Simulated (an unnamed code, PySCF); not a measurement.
ClIn, triplet, at a GFN2-xTB geometry (such geometries of metal compounds can be far from the true shape) (the spin is typed, not shown lowest) (core potentials on In), with bond 2-1 at 2.4 times its length. Base run: CASSCF(4,5)/def2-SVP (PySCF).

Here is a job for PySCF.
```python
from pyscf import gto, scf, mcscf
import numpy

mol = gto.Mole()
mol.atom = '''
    In   -0.00000000   -0.00000000   -0.63631102
    Cl    0.00000000    0.00000000    5.29261048
'''
mol.basis = 'def2-svp'
mol.ecp = {'In': 'def2-svp'}
mol.spin = 2
mol.verbose = 4
mol.build()

mf = scf.ROHF(mol)
mf.kernel()
mc = mcscf.CASSCF(mf, 5, 4)
mc.fix_spin_(ss=2.0)
mc.kernel()
occ = numpy.linalg.eigvalsh(mc.fcisolver.make_rdm1(mc.ci, mc.ncas, mc.nelecas))[::-1]
ss = mc.fcisolver.spin_square(mc.ci, mc.ncas, mc.nelecas)[0]
print('natural occupations', occ.round(4), ' <S^2>', round(ss, 4))
```

Programs used: unnamed code, PySCF; a row that names a program was run with it.

Each row names what was changed in the base input (with any setting that the change needs).

| change | ΔE vs base (kcal/mol) | natural occupations | <S^2> of the state |
|---|---|---|---|
| base | 0.000 | 1.93 1.00 1.00 0.04 0.03 | 2.00 |
| fix_spin_ = off | 0.000 | 1.93 1.00 1.00 0.04 0.03 | 2.00 |
| code = unnamed; correction = SC-NEVPT2, all electrons | -111.7 | - | - |
| correction = SC-NEVPT2 | -111.4 | 1.93 1.00 1.00 0.04 0.03 | 2.00 |
| active space = 8 electrons, 8 orbitals | -4.75 | 2.00 2.00 1.92 1.00 1.00 0.03 0.03 0.01 | 2.00 |
| code = unnamed | -0.265 | - | - |
| active space = 6 electrons, 7 orbitals | -4.35 | 2.00 1.92 1.00 1.00 0.03 0.03 0.01 | 2.00 |
| conv_tol = 1e-5 | 0.000 | 1.93 1.00 1.00 0.04 0.03 | 2.00 |
| active space = 8 electrons, 6 orbitals | ___ | ___ | 2.00 |
| orbitals = fixed (CASCI); correction = SC-NEVPT2 | ___ | ___ | 2.00 |
| active space = 4 electrons, 6 orbitals | ___ | ___ | 2.00 |

Problem. What belongs in the gaps?

Solution. 
- active space = 8 electrons, 6 orbitals, ΔE vs base (kcal/mol): 5.11
- active space = 8 electrons, 6 orbitals, natural occupations: 2.00 2.00 1.96 1.00 1.00 0.04
- orbitals = fixed (CASCI); correction = SC-NEVPT2, ΔE vs base (kcal/mol): -108.9
- orbitals = fixed (CASCI); correction = SC-NEVPT2, natural occupations: 1.97 1.00 1.00 0.02 0.02
- active space = 4 electrons, 6 orbitals, ΔE vs base (kcal/mol): -3.35
- active space = 4 electrons, 6 orbitals, natural occupations: 1.92 1.00 1.00 0.03 0.03 0.01

Active orbitals are taken around the Fermi level unless the row says otherwise; CASSCF can end in different local minima, and two programs can end on different orbitals. State-averaged rows give the lowest state.

Open shells are given as the SCF converged; they aren't shown to be the lowest states, and a large step between rows can be another state.
